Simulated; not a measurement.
Md95+, configuration [He] 2s2 2p2. Method: Dirac Kohn-Sham, PBE, spin-unpolarised, spherical densities, point nucleus; open shells are shared between the two j in proportion to 2j + 1; computed with a radial shooting solver on a logarithmic mesh with Libxc functionals.

Radial electron density D(r) = 4 pi r^2 rho(r):

```
   r/bohr * D(r) (the largest magnitude, 150, reaches the edge; | marks zero)
0.0006575 |       *
0.0007179 |        *
0.0007903 |         *
0.0008699 |           *
0.0009499 |            *
 0.001046 |              *
 0.001142 |               *
 0.001257 |                 *
 0.001384 |                   *
 0.001511 |                     *
 0.001663 |                       *
 0.001816 |                         *
 0.001999 |                            *
   0.0022 |                              *
 0.002403 |                                 *
 0.002645 |                                   *
 0.002888 |                                      *
 0.003179 |                                         *
   0.0035 |                                           *
 0.003821 |                                              *
 0.004207 |                                                *
 0.004593 |                                                  *
 0.005056 |                                                    *
 0.005566 |                                                     *
 0.006078 |                                                      *
  0.00669 |                                                      *
 0.007306 |                                                      *
 0.008042 |                                                    *
 0.008852 |                                                   *
 0.009666 |                                                *
  0.01064 |                                             *
  0.01171 |                                          *
  0.01279 |                                       *
  0.01408 |                                   *
  0.01537 |                                *
  0.01692 |                              *
  0.01863 |                            *
  0.02034 |                          *
  0.02239 |                          *
  0.02445 |                          *
  0.02691 |                           *
  0.02963 |                            *
  0.03235 |                             *
  0.03561 |                              *
  0.03889 |                              *
   0.0428 |                             *
  0.04712 |                          *
  0.05145 |                        *
  0.05664 |                    *
  0.06185 |                *
  0.06808 |            *
  0.07494 |        *
  0.08183 |     *
  0.09007 |   *
  0.09836 | *
   0.1083 |*
   0.1192 |*
   0.1301 *
   0.1433 *
   0.1564 *
   0.1722 *
```

D(r) has 2 maxima, at r = 0.00653, 0.0368 bohr, and minima at 0.0226 bohr, inside which lie 2.31 electrons.

Run time: the calculation behind this took 0.03 s of wall time on one thread (processor not recorded).
